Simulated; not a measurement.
Input for the program:
Input:
```yaml
crystal:
  periodic: [false, false, false]
  atoms:
    - {symbol: C, position_ang: [0.01788210, -0.12688834, -1.22755692]}
    - {symbol: C, position_ang: [0.01203885, -0.07902655, -0.00461356]}
    - {symbol: H, position_ang: [0.10093196, -0.67882411, -2.12908504]}
    - {symbol: O, position_ang: [-0.03505720, 0.23928919, 1.19026348]}
basis:
  gaussian:
    orbitals: def2-SVPD
total_charge: -1
magnetization: {spin_polarized: false}
correlation: {method: mp2}
```

Problem. What number of basis functions does MP2/def2-SVPD run with an electronic-structure code give?

Solution. 71

Problem. What total energy does MP2/def2-SVPD give?

Solution. -151.473702 Ha

Problem. Predict the MP2 correlation energy from MP2/def2-SVPD.

Solution. -0.4686 Eh

The three 1s core orbitals (two C, one O) are not correlated.
